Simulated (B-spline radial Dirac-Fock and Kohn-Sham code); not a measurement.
## Photoemission from Np at 2120 eV, detector at θ = 90°, φ = 0°

System: neutral neptunium in the configuration [Rn] 5f4 6d1 7s2. These are calculated numbers from a radial finite-basis atomic code; the model is Dirac-Hartree-Slater photoionisation with a Latter tail; cross sections with all multipoles, angular parameters from the dipole term and its interference with E2. Thresholds are tabulated edges, those marked * orbital energies of the model. For linearly polarised light dσ/dΩ = σ/(4π) [1 + β P₂(cos θ) + (δ + γ cos²θ) sin θ cos φ], with θ from the polarisation vector and φ the angle between the beam and the projection of the electron momentum on the plane normal to the polarisation. The dipole factor is 1 + βP₂ and the non-dipole term is the rest of the bracket. Open shells are filled statistically over j.

```
subshell  threshold (eV)  σ (kb)     β      γ       δ  dipole factor  non-dipole term  dσ/dΩ (kb/sr)
      4s          1501.0    18.2  1.57   0.98   0.004          0.215           +0.004          0.317
   4p1/2          1328.0    18.7  1.14   0.75   0.052          0.428           +0.052          0.713
   4p3/2          1085.0    68.1  1.19   0.39   0.024          0.403           +0.024           2.31
   4d3/2           816.0    94.5  0.99   0.02   0.009          0.506           +0.009           3.88
   4d5/2           771.0     138  1.19  -0.02   0.009          0.404           +0.009           4.53
   4f5/2           414.0     111  1.04   0.18   0.083          0.482           +0.083           4.99
   4f7/2           403.0     140  1.04   0.19   0.084          0.481           +0.084           6.29
      5s           338.0    6.01  1.68   0.64  -0.001          0.161           -0.001         0.0769
   5p1/2           274.0    6.10  1.55   0.49  -0.010          0.225           -0.010          0.104
   5p3/2           206.0    17.9  1.47   0.21  -0.005          0.267           -0.005          0.373
   5d3/2           109.0    18.6  1.24  -0.03   0.005          0.378           +0.005          0.568
   5d5/2           101.0    26.5  1.38  -0.04   0.006          0.312           +0.006          0.671
   5f5/2           9.43*    2.76  1.12   0.23   0.077          0.442           +0.077          0.114
   5f7/2           8.30*    3.40  1.11   0.25   0.078          0.446           +0.078          0.142
      6s          53.83*    1.33  1.70   0.58  -0.001          0.151           -0.001         0.0159
   6p1/2          34.95*    1.15  1.60   0.42  -0.012          0.200           -0.012         0.0173
   6p3/2          24.65*    2.97  1.50   0.18  -0.006          0.249           -0.006         0.0572
   6d3/2           4.31*   0.133  1.27  -0.03   0.005          0.363           +0.005        0.00390
   6d5/2           3.69*   0.169  1.40  -0.04   0.006          0.301           +0.006        0.00412
      7s           5.64*   0.135  1.70   0.57  -0.001          0.149           -0.001        0.00158
```
